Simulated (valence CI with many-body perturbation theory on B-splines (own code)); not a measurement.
Cm23+: magnetic and hyperfine properties of the levels

Calculated by relativistic CI+MBPT: five valence electrons over a frozen Dirac-Fock core [Xe] 4f14, radial functions for each j: 7 s, 7 p, 8 d, 6 f, 4 g, 1 h, with the one-electron correlation potential Σ1, the two-electron term Σ2, the three-electron term Σ3, Breit, model QED; selected CI, second order for the rest, scaled by the run's own slope (own B-spline code, finite nucleus).

No measured spectrum was set against this ion. As an estimate, terms of the open shell hold to 2 to 4 % of their energy, and close levels can change places. Among the levels kept, up to 640 cm⁻¹ of a level comes from second order outside the variational space, and about a tenth of that is noise between levels of different J, which matters for small intervals. Excitations out of the core, of the other parity, are not computed and may begin above about 86.6 eV (a cautious bound); beyond it only levels of the ground parity were kept, without lifetimes.

A/g_I is the dipole constant over the nuclear g factor μ/I (μ in nuclear magnetons, uniformly magnetised nucleus), B/Q the quadrupole constant per barn. Both hold the static response of the core; the bare values leave it out. Large factors of s and p1/2 electrons are usually good to 5 to 10 %; those of open d and f shells near neutrality can be off by tens of per cent, and small factors of p3/2, d and f electrons come from cancelling terms and can be off by a factor of two or in sign, in half-filled shells by more. B is blank for J = 1/2, where it vanishes, and for nearly pure S terms. Energies count from the lowest level.

Levels are named by their leading jj configuration (3d3/2^4 stands for four electrons in 3d with j = 3/2), which in mixed levels can hold well under half, so a name can repeat and another be missing. Letters in brackets count levels of one name in rising energy.

| Level | E (cm⁻¹) | g | A/g_I (MHz) | A/g_I bare | B/Q (MHz/b) | B/Q bare |
| --- | --- | --- | --- | --- | --- | --- |
| (5d3/2^4 5d5/2) J=5/2 | 0 | 1.319 | 2790 | 4930 | 10600 | 9290 |
| (5d3/2^3 5d5/2^2) J=5/2 [a] | 84983 | 1.346 | 823 | 2820 | 4030 | 3480 |
| (5d3/2^3 5d5/2^2) J=7/2 [a] | 107860 | 1.171 | 4920 | 5990 | 13900 | 12600 |
| (5d3/2^3 5d5/2^2) J=3/2 [a] | 110450 | 1.173 | 6410 | 7830 | 10500 | 9470 |
| (5d3/2^3 5d5/2^2) J=11/2 | 113410 | 1.112 | 7050 | 7980 | -1710 | -1910 |
| (5d3/2^3 5d5/2^2) J=9/2 | 120810 | 1.143 | 6040 | 7070 | 12800 | 11500 |
| (5d3/2^3 5d5/2^2) J=5/2 [b] | 126200 | 1.135 | 6410 | 7430 | -382 | -257 |
| (5d3/2^3 5d5/2^2) J=1/2 | 131360 | 1.784 | -8610 | -4190 |  |  |
| (5d3/2^3 5d5/2^2) J=7/2 [b] | 135110 | 1.077 | 8060 | 8840 | -14900 | -13500 |
| (5d3/2^3 5d5/2^2) J=3/2 [b] | 164350 | 0.792 | 14800 | 14100 | -13400 | -12200 |
| (5d3/2^2 5d5/2^3) J=5/2 [a] | 192120 | 1.304 | 647 | 2190 | 721 | 648 |
| (5d3/2^2 5d5/2^3) J=7/2 [a] | 207630 | 1.218 | 3830 | 5170 | -639 | -583 |
| (5d3/2^2 5d5/2^3) J=11/2 | 211450 | 1.093 | 7070 | 7800 | 215 | 206 |
| (5d3/2^2 5d5/2^3) J=9/2 [a] | 213970 | 1.149 | 5680 | 6690 | -1540 | -1410 |
| (5d3/2^2 5d5/2^3) J=1/2 [a] | 219020 | 0.494 | 24100 | 22300 |  |  |
| (5d3/2^2 5d5/2^3) J=13/2 | 223300 | 1.075 | 7730 | 8410 | -23.6 | -7.72 |
| (5d3/2^2 5d5/2^3) J=3/2 [a] | 224050 | 1.179 | 5310 | 6550 | 135 | 72.7 |
| (5d3/2^2 5d5/2^3) J=5/2 [b] | 225660 | 1.019 | 9080 | 9470 | -1690 | -1470 |
| (5d3/2^2 5d5/2^3) J=9/2 [b] | 238140 | 1.111 | 6730 | 7570 | 510 | 475 |
| (5d3/2^2 5d5/2^3) J=7/2 [b] | 241070 | 0.991 | 10000 | 10400 | -493 | -411 |
| (5d3/2^2 5d5/2^3) J=5/2 [c] | 243200 | 1.053 | 8180 | 8740 | 1420 | 1220 |
| (5d3/2^2 5d5/2^3) J=3/2 [b] | 245150 | 0.860 | 13200 | 12900 | 1130 | 1080 |
| (5d3/2^2 5d5/2^3) J=1/2 [b] | 255000 | 1.777 | -9830 | -5670 |  |  |
| (5d3/2^2 5d5/2^3) J=7/2 [c] | 257060 | 1.041 | 8790 | 9360 | 424 | 362 |
| (5d3/2^2 5d5/2^3) J=9/2 [c] | 272240 | 1.107 | 6850 | 7670 | 4410 | 4110 |
| (5d3/2^2 5d5/2^3) J=3/2 [c] | 297100 | 1.190 | 4780 | 6030 | -3500 | -3210 |
| (5d3/2^2 5d5/2^3) J=5/2 [d] | 303510 | 1.215 | 4470 | 5900 | 2540 | 2380 |
| (5d3/2 5d5/2^4) J=5/2 [a] | 318410 | 1.207 | 2560 | 3530 | -4060 | -3540 |
| (5d3/2 5d5/2^4) J=7/2 [a] | 334340 | 1.192 | 4580 | 5790 | -15500 | -14100 |
| (5d3/2 5d5/2^4) J=3/2 [a] | 339170 | 0.990 | 8650 | 8650 | -11000 | -9950 |
| (5d3/2 5d5/2^4) J=11/2 | 340300 | 1.075 | 7510 | 8150 | 1490 | 1720 |
| (5d3/2 5d5/2^4) J=9/2 | 351140 | 1.118 | 6360 | 7190 | -16100 | -14500 |
| (5d3/2 5d5/2^4) J=5/2 [b] | 359100 | 1.114 | 6510 | 7340 | 2210 | 1990 |
| (5d3/2 5d5/2^4) J=7/2 [b] | 364380 | 1.013 | 8980 | 9280 | 17300 | 15700 |
| (5d3/2 5d5/2^4) J=1/2 | 377010 | 1.272 | -2910 | -2430 |  |  |
| (5d3/2 5d5/2^4) J=3/2 [b] | 407220 | 0.867 | 14000 | 13900 | 16300 | 14800 |
| (5d5/2^5) J=5/2 | 459660 | 1.157 | 4790 | 5690 | -15400 | -13800 |
| (5d3/2^4 6s) J=1/2 | 1075800 | 2.225 | 543000 | 513000 |  |  |
| (5d3/2^3 5d5/2 6s) J=3/2 [a] | 1165500 | 1.736 | 169000 | 161000 | 3760 | 3300 |
| (5d3/2^3 5d5/2 6s) J=1/2 | 1177800 | 1.231 | -175000 | -163000 |  |  |

Run time: the calculation behind this took 31 min of wall time on one thread of Intel Xeon at 2.3 GHz. The host was shared with other jobs, which can slow a run.
